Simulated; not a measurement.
## Match the barriers

Saddle point of CH$_{7}$GeNO, singlet (CH₇GeNO ([CH3][NH][GeH2][OH]) → CH₅GeN ([CH3][N][GeH2]) + H₂O; bonds formed: O2–H5; bonds broken: Ge1–O2, N3–H5), PBE0-D4/def2-TZVP structure:

```xyz
11
angstrom
Ge 0.0455 1.1242 0.5208
O 1.9713 0.3861 0.2698
N -0.2788 -0.1410 -0.6355
C -1.2497 -1.1913 -0.4377
H 1.3618 -0.1928 -0.3623
H -0.2602 1.0581 2.0360
H 0.3874 2.5584 0.0742
H 2.5894 0.9168 -0.2480
H -2.2229 -0.9495 -0.8860
H -0.9017 -2.0997 -0.9427
H -1.4420 -1.4692 0.6112
```

Program: an electronic-structure code. Basis: def2-TZVPP, with def2-QZVPP for the basis limit. Cores are frozen in the correlated methods. Filled d shells of the heavier atoms are correlated. The def2 sets are not built for correlating such inner shells, so the correlated values are less sure here. Extrapolation: Hartree–Fock as exp(−7.88 √X), correlation as X^−2.97. Four methods, as single points on the PBE0-D4 structures, gave these electronic barriers from the start structure: 50.83, 57.07, 59.07, 73.21 kcal/mol.

Q: The methods were, in alphabetical order, CCSD(T), HF, PBE-D4, PBE0-D4. Which gave which? (Judge from chemistry; the calculation decides.)

A: Computed: PBE-D4 50.83; PBE0-D4 57.07; CCSD(T) 59.07; HF 73.21 kcal/mol. For comparison, CCSD(T) at an estimated basis limit (MP2 extrapolated from triple and quadruple zeta, plus CCSD(T) − MP2 in triple zeta) gives 58.40 kcal/mol.

The T1 diagnostic stays at or below 0.017.

Labels in which every atom is bracketed show which atoms are joined, not bond orders.

For scale, one of the runs: CCSD(T)/def2-TZVPP, 239 basis functions, launched by `dft run in.yaml --threads 8 --pin off --events-out ev --progress --plain --max-ram 19148MiB`. Hardware: 8 CPU threads of an Arm Neoverse V1, shared host. Wall time 120 s; peak host memory 4.8 GiB.
